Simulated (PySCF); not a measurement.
Level of theory: PBE-D3(BJ)/def2-TZVP // B3LYP-D3(BJ)/def2-SVP in PySCF. All species are isolated molecules in the gas phase. One relaxed conformer stands for a flexible species; it need not be the lowest. 

Reference species (SMILES): `C(F)(F)(C1=C(C=O)[SiH2]C=C1)F` (O–C–C–Si torsion 0°) (neutral, multiplicity 1).

The HOMO–LUMO gap is 2.22 eV and the HOMO comes out as -6.13 eV. The LUMO is -3.91 eV.

Changed species: `O=C[Si@@H]1C=CC(C(F)(F)F)=C1` (O–C–Si–C torsion 129°).

Q: Predict the effect on the HOMO–LUMO gap, HOMO and LUMO.

A: the HOMO–LUMO gap rises by 0.40 eV, to 2.62 eV; the HOMO rises by 0.26 eV, to -5.87 eV; the LUMO rises by 0.66 eV, to -3.25 eV.
